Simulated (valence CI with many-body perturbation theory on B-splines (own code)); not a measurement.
**Fl³³⁺: electric-dipole lines**

Method: configuration interaction combined with many-body perturbation theory (CI+MBPT): three valence electrons over a frozen Dirac-Fock core [Xe] 4f14 5d10, a basis of 7 s, 7 p, 7 d, 7 f, 4 g, 2 h functions for each j, with the one-electron correlation potential Σ1 (screened to all orders), the two-electron term Σ2, the three-electron term Σ3, Breit, model QED; selected single and double excitations, second order for the rest, scaled by the run's own slope (own B-spline code, finite nucleus).

The last digits are not significant, and no measured levels were compared; by estimate large intervals hold to a few tenths of a per cent, small ones and those within an open d or f shell to about a per cent. Excitations out of the core, of the other parity, are not computed and may begin above about 169 eV (a cautious bound); beyond it only levels of the ground parity were kept, without lifetimes. The start configuration was taken from a lighter ion of the sequence.

Lines 101 to 150 of 545 in falling wavelength, among levels below 168.88 eV, chosen from the strongest by gf and those to the six lowest levels. Wavelengths and rates use the calculated energies. Electric multipoles are in the length gauge, E1 and E2 with the static RPA response of the core. Weak lines are less certain than strong ones. Lines between different terms over intervals too small for the method are left out, as are lines whose strength nearly cancels.

Levels are named by their leading jj configuration (3d3/2^4 stands for four electrons in 3d with j = 3/2), which in mixed levels can hold well under half, so a name can repeat and another be missing. Letters in brackets count levels of one name in rising energy.

```tsv
λ vac (nm)	Upper	Lower	A (s⁻¹)	S (a.u.) with core polarisation	S without
23.75	(5f5/2 6s 6p1/2) J=5/2 [b]	(5f5/2 6s^2) J=5/2	9.05e+09	3.59e-01	5.37e-01
23.75	(5f5/2 5f7/2 6p1/2) J=11/2 [a]	(5f5/2 5f7/2 6s) J=9/2 [b]	3.34e+09	2.65e-01	3.91e-01
23.72	(5f5/2 5f7/2 6p1/2) J=7/2 [b]	(5f5/2 5f7/2 6s) J=5/2 [b]	3.61e+08	1.90e-02	2.79e-02
23.59	(5f7/2 6s 6p1/2) J=5/2	(5f7/2 6s^2) J=7/2	9.34e+09	3.63e-01	5.42e-01
23.55	(5f7/2 6s 6p1/2) J=7/2 [b]	(5f7/2 6s^2) J=7/2	9.90e+09	5.11e-01	7.63e-01
23.51	(5f5/2^2 6p1/2) J=5/2	(5f5/2^2 6s) J=5/2	8.39e+09	3.23e-01	4.78e-01
23.51	(5f5/2 5f7/2 6p1/2) J=5/2 [a]	(5f5/2 5f7/2 6s) J=7/2 [b]	4.26e+09	1.64e-01	2.43e-01
23.51	(5f5/2 5f7/2 6p1/2) J=7/2 [a]	(5f5/2 5f7/2 6s) J=5/2 [a]	4.82e+09	2.47e-01	3.66e-01
23.49	(5f5/2 5f7/2 6p1/2) J=1/2	(5f5/2 5f7/2 6s) J=3/2 [b]	1.08e+10	1.38e-01	2.04e-01
23.48	(5f7/2^2 6p1/2) J=11/2	(5f7/2^2 6s) J=11/2	5.72e+09	4.38e-01	6.50e-01
23.47	(5f5/2 5f7/2 6p1/2) J=7/2 [a]	(5f5/2 5f7/2 6s) J=9/2 [b]	4.57e+09	2.33e-01	3.46e-01
23.40	(5f7/2^2 6p1/2) J=7/2	(5f7/2^2 6s) J=7/2	4.72e+09	2.39e-01	3.53e-01
23.39	(5f5/2 5f7/2 6p1/2) J=5/2 [b]	(5f5/2 5f7/2 6s) J=3/2 [b]	3.08e+09	1.17e-01	1.72e-01
23.37	(5f5/2 5f7/2 6p1/2) J=13/2	(5f5/2 5f7/2 6s) J=11/2 [b]	1.06e+10	9.32e-01	1.37e+00
23.30	(5f5/2^2 6p1/2) J=9/2	(5f5/2^2 6s) J=7/2	1.12e+10	6.99e-01	1.03e+00
23.27	(5f5/2 5f7/2 6p1/2) J=3/2 [a]	(5f5/2 5f7/2 6s) J=5/2 [b]	1.22e+10	3.05e-01	4.52e-01
23.27	(5f5/2 5f7/2 6p1/2) J=3/2 [a]	(5f5/2 5f7/2 6s) J=3/2 [a]	4.50e+09	1.12e-01	1.65e-01
23.27	(5f7/2^2 6p1/2) J=3/2	(5f7/2^2 6s) J=3/2	3.29e+09	8.18e-02	1.21e-01
23.26	(5f5/2 5f7/2 6p1/2) J=5/2 [a]	(5f5/2 5f7/2 6s) J=5/2 [a]	4.82e+09	1.79e-01	2.65e-01
23.25	(5f5/2 5f7/2 6p1/2) J=9/2 [a]	(5f5/2 5f7/2 6s) J=7/2 [a]	9.99e+08	6.19e-02	9.12e-02
23.15	(5f5/2 5f7/2 6p1/2) J=9/2 [b]	(5f5/2 5f7/2 6s) J=7/2 [b]	5.04e+09	3.09e-01	4.56e-01
23.11	(5f5/2 5f7/2 6p1/2) J=11/2 [a]	(5f5/2 5f7/2 6s) J=9/2 [a]	7.28e+09	5.32e-01	7.86e-01
23.11	(5f5/2^2 6p1/2) J=5/2	(5f5/2^2 6s) J=3/2	1.08e+10	3.94e-01	5.83e-01
23.10	(5f5/2^2 6p1/2) J=1/2	(5f5/2^2 6s) J=1/2	1.94e+10	2.36e-01	3.49e-01
23.09	(5f5/2 5f7/2 6p1/2) J=3/2 [b]	(5f5/2 5f7/2 6s) J=1/2	6.84e+09	1.66e-01	2.45e-01
23.08	(5f5/2 5f7/2 6p1/2) J=9/2 [a]	(5f5/2 5f7/2 6s) J=9/2 [a]	6.55e+09	3.97e-01	5.89e-01
23.07	(5f7/2^2 6p1/2) J=5/2	(5f7/2^2 6s) J=3/2	1.05e+10	3.82e-01	5.65e-01
23.04	(5f7/2^2 6p1/2) J=9/2	(5f7/2^2 6s) J=7/2	1.13e+10	6.83e-01	1.01e+00
23.03	(5f7/2^2 6p1/2) J=1/2	(5f7/2^2 6s) J=1/2	1.91e+10	2.30e-01	3.40e-01
23.02	(5f7/2^2 6p1/2) J=13/2	(5f7/2^2 6s) J=11/2	1.12e+10	9.43e-01	1.39e+00
23.01	(5f5/2 5f7/2 6p1/2) J=7/2 [a]	(5f5/2 5f7/2 6s) J=7/2 [a]	6.97e+09	3.36e-01	4.97e-01
22.99	(5f5/2 5f7/2 6p1/2) J=11/2 [b]	(5f5/2 5f7/2 6s) J=11/2 [b]	6.33e+09	4.56e-01	6.76e-01
22.97	(5f5/2 5f7/2 6p1/2) J=11/2 [a]	(5f5/2 5f7/2 6s) J=11/2 [a]	8.19e+09	5.88e-01	8.71e-01
22.96	(5f5/2 5f7/2 6p1/2) J=13/2	(5f5/2 5f7/2 6s) J=13/2	8.41e+09	7.03e-01	1.04e+00
22.94	(5f5/2 5f7/2 6p1/2) J=9/2 [a]	(5f5/2 5f7/2 6s) J=11/2 [a]	9.59e+09	5.71e-01	8.46e-01
22.89	(5f5/2^2 6p1/2) J=3/2	(5f5/2^2 6s) J=5/2	1.62e+10	3.84e-01	5.70e-01
22.87	(5f5/2 5f7/2 6p1/2) J=7/2 [b]	(5f5/2 5f7/2 6s) J=7/2 [b]	6.13e+09	2.90e-01	4.28e-01
22.87	(5f5/2 5f7/2 6p1/2) J=9/2 [b]	(5f5/2 5f7/2 6s) J=9/2 [b]	7.35e+09	4.34e-01	6.42e-01
22.85	(5f5/2 5f7/2 6p1/2) J=7/2 [a]	(5f5/2 5f7/2 6s) J=9/2 [a]	2.24e+09	1.05e-01	1.56e-01
22.80	(5f5/2 5f7/2 6p1/2) J=1/2	(5f5/2 5f7/2 6s) J=3/2 [a]	6.24e+09	7.31e-02	1.08e-01
22.80	(5f7/2^2 6p1/2) J=11/2	(5f7/2^2 6s) J=13/2	1.44e+10	1.01e+00	1.49e+00
22.78	(5f7/2^2 6p1/2) J=7/2	(5f7/2^2 6s) J=9/2	1.55e+10	7.23e-01	1.07e+00
22.77	(5f5/2 5f7/2 6p1/2) J=5/2 [a]	(5f5/2 5f7/2 6s) J=7/2 [a]	9.66e+09	3.38e-01	5.00e-01
22.77	(5f7/2^2 6p1/2) J=3/2	(5f7/2^2 6s) J=5/2	1.71e+10	3.98e-01	5.90e-01
22.76	(5f5/2^2 6p1/2) J=7/2	(5f5/2^2 6s) J=9/2	1.47e+10	6.83e-01	1.01e+00
22.71	(5f5/2 5f7/2 6p1/2) J=5/2 [b]	(5f5/2 5f7/2 6s) J=5/2 [b]	8.82e+09	3.06e-01	4.53e-01
22.71	(5f5/2 5f7/2 6p1/2) J=5/2 [b]	(5f5/2 5f7/2 6s) J=3/2 [a]	6.48e+09	2.25e-01	3.33e-01
22.63	(5f5/2 5f7/2 6p1/2) J=7/2 [b]	(5f5/2 5f7/2 6s) J=5/2 [a]	5.04e+09	2.31e-01	3.41e-01
22.60	(5f5/2 5f7/2 6p1/2) J=11/2 [b]	(5f5/2 5f7/2 6s) J=13/2	1.43e+10	9.77e-01	1.45e+00
22.59	(5f5/2 5f7/2 6p1/2) J=7/2 [b]	(5f5/2 5f7/2 6s) J=9/2 [b]	5.19e+09	2.36e-01	3.50e-01
```

Run time: the calculation behind this took 83 s of wall time on one thread of Intel Xeon at 2.3 GHz. The host was shared, so the time is rough.
